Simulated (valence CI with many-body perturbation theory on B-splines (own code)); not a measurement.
# Db¹⁰⁰⁺: electric-dipole lines

Method: configuration interaction combined with many-body perturbation theory (CI+MBPT): three valence electrons over a frozen Dirac-Fock core [He], a basis of 11 s, 11 p, 9 d, 7 f, 5 g, 2 h, 1 i functions for each j, with the one-electron correlation potential Σ1 (screened to all orders), the two-electron term Σ2, the three-electron term Σ3, Breit, model QED; selected single and double excitations, second order for the rest (own B-spline code, finite nucleus).

No measured spectrum was set against this ion. As an estimate, large intervals hold to a few tenths of a per cent, small ones and those within an open d or f shell to about a per cent.

Lines 101 to 150 of 270 in falling wavelength, among levels below 36067 eV, chosen from the strongest by gf and those to the six lowest levels. Wavelengths and rates use the calculated energies. Electric multipoles are in the length gauge, E1 and E2 with the static RPA response of the core. Weak lines are less certain than strong ones. Lines between different terms over intervals too small for the method are left out, as are lines whose strength nearly cancels. The highest levels of a list are the least certain.

Levels are named by their leading jj configuration (3d3/2^4 stands for four electrons in 3d with j = 3/2), which in mixed levels can hold well under half, so a name can repeat and another be missing. Letters in brackets count levels of one name in rising energy.

```csv
λ vac (nm),Upper,Lower,A (s⁻¹),S (a.u.)
0.1457,(2p1/2 2p3/2 3p1/2) J=3/2 [a],(2s 2p1/2 3p1/2) J=3/2,2.28e+14,1.40e-03
0.1457,(2s^2 4s) J=1/2,(2s^2 3p1/2) J=1/2,3.04e+14,9.30e-04
0.1456,(2p1/2 2p3/2 3p1/2) J=5/2,(2s 2p1/2 3p1/2) J=3/2,4.15e+14,3.79e-03
0.1455,(2p1/2 2p3/2 3p1/2) J=3/2 [b],(2s 2p1/2 3p1/2) J=1/2 [b],3.86e+14,2.35e-03
0.1455,(2s 2p1/2 4s) J=1/2 [a],(2s 2p1/2 3p1/2) J=1/2 [a],3.65e+14,1.11e-03
0.1452,(2p1/2 2p3/2 3p1/2) J=3/2 [a],(2s 2p1/2 3p1/2) J=1/2 [a],2.35e+14,1.42e-03
0.1452,(2s 2p1/2 2p3/2) J=3/2 [b],(2s^2 2p1/2) J=1/2,5.50e+14,3.32e-03
0.1452,(2p1/2 2p3/2 3s) J=5/2,(2s 2p1/2 3s) J=3/2,4.06e+14,3.68e-03
0.1451,(2s 2p3/2 3p1/2) J=3/2 [b],(2s^2 3p1/2) J=1/2,5.52e+14,3.33e-03
0.1451,(2s 2p1/2 2p3/2) J=1/2,(2s^2 2p1/2) J=1/2,5.70e+14,1.72e-03
0.1451,(2s 2p3/2 3s) J=1/2,(2s^2 3s) J=1/2,6.15e+14,1.85e-03
0.1451,(2p1/2^2 2p3/2) J=3/2,(2s 2p1/2^2) J=1/2,4.12e+14,2.48e-03
0.1450,(2s 2p3/2 3p1/2) J=1/2,(2s^2 3p1/2) J=1/2,3.47e+14,1.05e-03
0.1449,(2p1/2 2p3/2 3s) J=3/2 [b],(2s 2p1/2 3s) J=3/2,1.19e+14,7.16e-04
0.1449,(2p1/2 2p3/2^2) J=1/2,(2s 2p1/2 2p3/2) J=1/2,2.82e+14,8.46e-04
0.1448,(2p1/2 2p3/2^2) J=1/2,(2s 2p1/2 2p3/2) J=3/2 [b],5.73e+14,1.72e-03
0.1448,(2p1/2 2p3/2 3s) J=3/2 [a],(2s 2p1/2 3s) J=1/2 [a],3.37e+14,2.02e-03
0.1448,(2s 2p3/2 3s) J=3/2 [b],(2s^2 3s) J=1/2,5.24e+14,3.14e-03
0.1446,(2p1/2 2p3/2^2) J=3/2,(2s 2p1/2 2p3/2) J=5/2,4.38e+13,2.62e-04
0.1445,(2s 2p3/2^2) J=1/2,(2s^2 2p3/2) J=3/2,4.32e+14,1.29e-03
0.1445,(2s 2p3/2^2) J=3/2,(2s^2 2p3/2) J=3/2,8.42e+14,5.02e-03
0.1443,(2p1/2 2p3/2^2) J=5/2,(2s 2p1/2 2p3/2) J=5/2,3.95e+14,3.51e-03
0.1439,(2p1/2 2p3/2^2) J=3/2,(2s 2p1/2 2p3/2) J=3/2 [a],4.14e+14,2.44e-03
0.1437,(2p1/2 2p3/2^2) J=5/2,(2s 2p1/2 2p3/2) J=3/2 [a],1.02e+13,8.97e-05
0.1434,(2s 2p1/2 4p1/2) J=3/2,(2s 2p1/2 3s) J=1/2 [b],1.60e+14,9.30e-04
0.1429,(2p1/2^2 4p1/2) J=1/2,(2p1/2^2 3s) J=1/2,4.86e+14,1.40e-03
0.1428,(2p3/2^3) J=3/2,(2s 2p3/2^2) J=5/2,2.21e+14,1.27e-03
0.1424,(2s 2p1/2 4p1/2) J=1/2 [a],(2s 2p1/2 3s) J=1/2 [a],3.97e+14,1.13e-03
0.1423,(2s 2p1/2 4p1/2) J=3/2,(2s 2p1/2 3s) J=3/2,2.53e+14,1.44e-03
0.1421,(2s^2 4p1/2) J=1/2,(2s^2 3s) J=1/2,4.24e+14,1.20e-03
0.1420,(2p1/2 2p3/2^2) J=1/2,(2s 2p1/2 2p3/2) J=3/2 [a],5.88e+12,1.66e-05
0.1419,(2s 2p1/2 4p1/2) J=1/2 [b],(2s 2p1/2 3s) J=3/2,3.96e+14,1.12e-03
0.1304,(2s 2p1/2 4d3/2) J=3/2 [b],(2s 2p1/2 3p1/2) J=1/2 [b],2.48e+14,1.09e-03
0.1303,(2s 2p1/2 4d3/2) J=1/2,(2s 2p1/2 3p1/2) J=1/2 [b],3.58e+14,7.82e-04
0.1293,(2s^2 4d3/2) J=3/2,(2s^2 3p1/2) J=1/2,4.45e+14,1.90e-03
0.1292,(2s 2p1/2 4d3/2) J=3/2 [a],(2s 2p1/2 3p1/2) J=1/2 [a],4.24e+14,1.80e-03
0.1291,(2s 2p1/2 4d3/2) J=5/2,(2s 2p1/2 3p1/2) J=3/2,4.57e+14,2.91e-03
0.1290,(2s 2p1/2 4d3/2) J=3/2 [b],(2s 2p1/2 3p1/2) J=3/2,1.99e+14,8.44e-04
0.1278,(2s 2p1/2 4p3/2) J=5/2,(2s 2p1/2 3s) J=3/2,1.17e+14,7.22e-04
0.07169,(2s^2 3p1/2) J=1/2,(2s 2p1/2 2p3/2) J=3/2 [b],2.26e+13,8.23e-06
0.07098,(2s 2p1/2 3s) J=1/2 [a],(2s 2p1/2 2p3/2) J=3/2 [b],1.03e+14,3.64e-05
0.07087,(2p1/2 2p3/2 3s) J=3/2 [b],(2p1/2 2p3/2^2) J=1/2,5.25e+14,3.69e-04
0.07085,(2s 2p1/2 3s) J=3/2,(2s 2p1/2 2p3/2) J=3/2 [b],2.47e+14,1.73e-04
0.07080,(2s 2p3/2 3s) J=3/2 [a],(2s 2p3/2^2) J=1/2,5.26e+14,3.69e-04
0.07068,(2p1/2^2 3s) J=1/2,(2p1/2^2 2p3/2) J=3/2,1.56e+15,5.45e-04
0.07058,(2s 2p1/2 3s) J=1/2 [b],(2s 2p1/2 2p3/2) J=3/2 [b],9.22e+14,3.20e-04
0.07051,(2p1/2 2p3/2 3s) J=5/2,(2p1/2 2p3/2^2) J=5/2,7.40e+14,7.68e-04
0.07050,(2p1/2 2p3/2 3s) J=3/2 [a],(2p1/2 2p3/2^2) J=3/2,6.84e+14,4.73e-04
0.07045,(2p1/2 2p3/2 3s) J=3/2 [b],(2p1/2 2p3/2^2) J=5/2,1.14e+15,7.87e-04
0.07043,(2p1/2 2p3/2 3s) J=1/2,(2p1/2 2p3/2^2) J=3/2,1.30e+15,4.47e-04
```

Time and hardware: the run behind this needed 1.7 min of wall time on one thread of Arm Neoverse V1. The host was shared with other jobs.
